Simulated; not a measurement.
Spin states of [Al(tBu)2]+ (C[C](C)(C)[Al+][C](C)(C)C). Each multiplicity (1, 3) was relaxed separately from this start (or a copy with other small noise):

```xyz
27

Al     0.0430     0.0369     0.0065
C     -0.5662     1.6418     1.0094
C     -2.0846     1.6313     1.2526
C      0.2238     1.7834     2.2920
C     -0.2372     2.8985     0.0131
H     -2.3853     2.5149     1.7689
H     -2.3281     0.7415     1.8655
H     -2.6035     1.5383     0.2929
H     -0.0132     0.9161     2.9164
H      1.2758     1.8438     2.1156
H     -0.0957     2.6988     2.8318
H      0.8217     2.9757    -0.1033
H     -0.7399     2.8364    -0.8960
H     -0.5086     3.8059     0.5961
C      0.5876    -1.6843    -0.9837
C     -0.6544    -2.1229    -1.8070
C      1.7647    -1.4092    -1.8704
C      0.9257    -2.7089     0.1199
H     -0.3756    -3.0601    -2.3194
H     -0.8781    -1.4234    -2.5723
H     -1.5078    -2.4045    -1.1999
H      1.5498    -0.6536    -2.6726
H      2.6360    -1.0437    -1.2547
H      2.1020    -2.2839    -2.4197
H      1.7609    -2.4462     0.7286
H      0.0819    -2.9746     0.7089
H      1.2054    -3.6482    -0.4192
```

Charge 1. Energies are electronic, without zero-point terms. Only these multiplicities were tried. The multiplicity alone is fixed; the spatial state is the one that the search reached.

What spin state does r2SCAN/def2-SVP (unrestricted) prefer here?

Singlet < triplet. The singlet lies lowest; the triplet follows 28.1 kcal/mol above it.

```json
[
 {"state": "singlet", "ΔE (kcal/mol)": "0.0", "<S²>": "0.00", "point group": "D3", "bonding": "same bonds, linear", "Hessian": "very flat minimum (lowest mode 9 cm⁻¹; its symmetry is not resolved)"},
 {"state": "triplet", "ΔE (kcal/mol)": "28.1", "<S²>": "2.02", "point group": "C2", "bonding": "same bonds, bent, 112°", "Hessian": "minimum"}
]
```

- singlet: distances Al1–C2 1.975 Å, Al1–C15 1.975 Å; angles at Al1 179°.
- triplet: distances Al1–C2 2.194 Å, Al1–C15 2.194 Å; angles at Al1 112°.
